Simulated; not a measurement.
CH3ClSZn, SMILES `C[S][Zn][Cl]`, relaxed with RKS PBE0-D4/def2-TZVP from a GFN2-xTB geometry. The force threshold is 0.005 eV/Å; the program also tests the step.

Total charge 0; spin multiplicity 1.

Start:

```xyz
7

C    -0.498   -0.692   -0.477
S    -1.238    0.971   -0.326
Zn    0.520    1.825    0.849
Cl    2.354    0.953    1.515
H     0.438   -0.645   -1.028
H    -1.221   -1.276   -1.037
H    -0.355   -1.136    0.504
```

```
step  energy (eV)  largest force (eV/Å)  largest move (Å)
   1  -72851.0163                 0.970             0.000
   2  -72851.2266                 0.684             0.195
   3  -72851.3572                 0.347             0.200
   4  -72851.4202                 0.173             0.194
   5  -72851.4675                 0.209             0.195
   6  -72851.5033                 0.162             0.200
   7  -72851.5163                 0.137             0.196
   8  -72851.5176                 0.103             0.029
   9  -72851.5186                 0.021             0.012
  10  -72851.5186                 0.004             0.003
```

End:

```xyz
7

C    -0.657   -0.809   -0.597
S    -0.928    0.946   -0.176
Zn    0.867    1.434    0.904
Cl    2.613    1.926    1.960
H     0.216   -0.943   -1.233
H    -1.541   -1.123   -1.152
H    -0.570   -1.430    0.294
```

Run time 20 s (4 threads of a server CPU on a shared host); peak host memory 0.51 GiB.

Hardware for the timed runs behind this: 4 threads of Intel Xeon 6975P-C. The machines were shared, and the program was a development build.
